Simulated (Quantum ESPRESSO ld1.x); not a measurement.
Species: Ra XXX. Configuration: [Kr] 4d10 4f13 (the NIST ground configuration).

All-electron calculation, Dirac Kohn-Sham, revPBE, spin-unpolarised, spherical densities, point nucleus; open shells are shared between the two j in proportion to 2j + 1. Program: ld1.x of Quantum ESPRESSO 7.5.

Energy parts (Ry):
part                      energy
total                  -49333.20
kinetic                 59282.81
electron-nucleus      -122591.19
Hartree                 14795.99
exchange-correlation     -820.82

Orbitals (lengths in bohr, moments of r in powers of bohr; r(90%) holds 90 % of the orbital's charge):
1s1/2: occ. 2; eigenvalue (Ry) -7709.16; <r> 0.01455; <r^4> 2.467e-07; <r^2> 0.0002957; r(90%) 0.0268; small-component weight 1.15e-01
2s1/2: occ. 2; eigenvalue (Ry) -1465.83; <r> 0.06039; <r^4> 0.00003421; <r^2> 0.004388; r(90%) 0.0952; small-component weight 2.69e-02
2p1/2: occ. 2; eigenvalue (Ry) -1413.55; <r> 0.04918; <r^4> 0.00001983; <r^2> 0.003052; r(90%) 0.0828; small-component weight 2.70e-02
2p3/2: occ. 4; eigenvalue (Ry) -1187.21; <r> 0.05887; <r^4> 0.00003501; <r^2> 0.004222; r(90%) 0.0957; small-component weight 2.32e-02
3s1/2: occ. 2; eigenvalue (Ry) -408.672; <r> 0.1569; <r^4> 0.001215; <r^2> 0.02831; r(90%) 0.231; small-component weight 9.19e-03
3p1/2: occ. 2; eigenvalue (Ry) -385.051; <r> 0.1477; <r^4> 0.001039; <r^2> 0.02555; r(90%) 0.223; small-component weight 9.14e-03
3p3/2: occ. 4; eigenvalue (Ry) -333.339; <r> 0.1652; <r^4> 0.001572; <r^2> 0.03170; r(90%) 0.247; small-component weight 8.03e-03
3d3/2: occ. 4; eigenvalue (Ry) -295.567; <r> 0.1427; <r^4> 0.001004; <r^2> 0.02390; r(90%) 0.222; small-component weight 7.92e-03
3d5/2: occ. 6; eigenvalue (Ry) -284.822; <r> 0.1479; <r^4> 0.001133; <r^2> 0.02554; r(90%) 0.229; small-component weight 7.64e-03
4s1/2: occ. 2; eigenvalue (Ry) -143.654; <r> 0.3396; <r^4> 0.02413; <r^2> 0.1301; r(90%) 0.486; small-component weight 3.35e-03
4p1/2: occ. 2; eigenvalue (Ry) -133.128; <r> 0.3381; <r^4> 0.02462; <r^2> 0.1300; r(90%) 0.489; small-component weight 3.25e-03
4p3/2: occ. 4; eigenvalue (Ry) -119.536; <r> 0.3713; <r^4> 0.03524; <r^2> 0.1563; r(90%) 0.535; small-component weight 2.84e-03
4d3/2: occ. 4; eigenvalue (Ry) -102.626; <r> 0.3673; <r^4> 0.03643; <r^2> 0.1550; r(90%) 0.542; small-component weight 2.66e-03
4d5/2: occ. 6; eigenvalue (Ry) -100.036; <r> 0.3770; <r^4> 0.04013; <r^2> 0.1630; r(90%) 0.555; small-component weight 2.56e-03
4f5/2: occ. 5.57143; eigenvalue (Ry) -77.9539; <r> 0.3621; <r^4> 0.03920; <r^2> 0.1520; r(90%) 0.555; small-component weight 2.25e-03
4f7/2: occ. 7.42857; eigenvalue (Ry) -77.2733; <r> 0.3666; <r^4> 0.04090; <r^2> 0.1555; r(90%) 0.561; small-component weight 2.21e-03

The highest occupied level is 4f7/2 at -1051.4 eV. For comparison, the ionisation energy in NIST's Atomic Spectra Database is 1040 eV (theoretical). In exact Kohn-Sham theory the highest level is minus the ionisation energy, but local and semilocal functionals leave it too shallow, through self-interaction and a potential that decays too fast; potentials with the right tail come closer. The density falls to 0.001 e/bohr^3 at r = 1.19 bohr. Summed over all electrons, <r^2> = 5.261 bohr^2, which gives a Langevin (diamagnetic) susceptibility term of -4.17 x 10^-6 cm^3/mol.

Beside tabulated values, note that spin-unpolarised runs miss the spin-polarisation part of the exchange energy of open shells.

The calculation behind this needed 0.79 s of wall time on one thread (processor not recorded).
